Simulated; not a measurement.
Starting geometry of a relaxation: C3H9SSi (intended: SMILES C[Si](C)(C)[S]), torsions set: C1-Si2-C3-H9 = 60 deg, C1-Si2-C4-H12 = 120 deg.

```xyz
14

C     -0.4874     1.6729    -0.5115
Si     0.0940     0.1142     0.4203
C      1.6695    -0.5955    -0.3857
C     -1.2877    -1.1997     0.4464
S      0.5552     0.6617     2.4351
H     -0.6725     1.4491    -1.5568
H     -1.4032     2.0681    -0.0847
H      0.2634     2.4576    -0.4678
H      2.4777     0.1291    -0.3689
H      2.0061    -1.4832     0.1407
H      1.4913    -0.8668    -1.4212
H     -0.9574    -2.1116    -0.0389
H     -2.1750    -0.8494    -0.0699
H     -1.5738    -1.4467     1.4631
```
Charge 0, spin multiplicity 2.

**Question.** Where does a relaxation with PBE0/def2-TZVP, unrestricted as run take it?

**Answer.** After 21 energy evaluations the energy has fallen by 2.50 kcal/mol and the intended bonds are there. The end point (Cs): minimum. The set torsions now read 61, 61°.

Final geometry:
```xyz
14

C     -0.4529     1.6062    -0.6359
Si     0.0775     0.1425     0.4020
C      1.6676    -0.5801    -0.2690
C     -1.2745    -1.1583     0.4627
S      0.3275     0.7282     2.4491
H     -0.6016     1.3037    -1.6770
H     -1.3875     2.0300    -0.2625
H      0.3039     2.3941    -0.6209
H      2.4752     0.1554    -0.2444
H      1.9815    -1.4444     0.3200
H      1.5354    -0.8985    -1.3076
H     -1.4677    -1.5163    -0.5535
H     -2.2045    -0.7497     0.8625
H     -0.9798    -2.0128     1.0747
```

At the end point <S²> = 0.76. Bonds are judged by distance (1.2 times the sum of covalent radii, 1.32 for bridging hydrogen, 1.5 where pieces are held stiffly; atoms across a flat four-ring of two O, N, S or halogen bridges, and doubly bridged s-block atoms, are not joined).
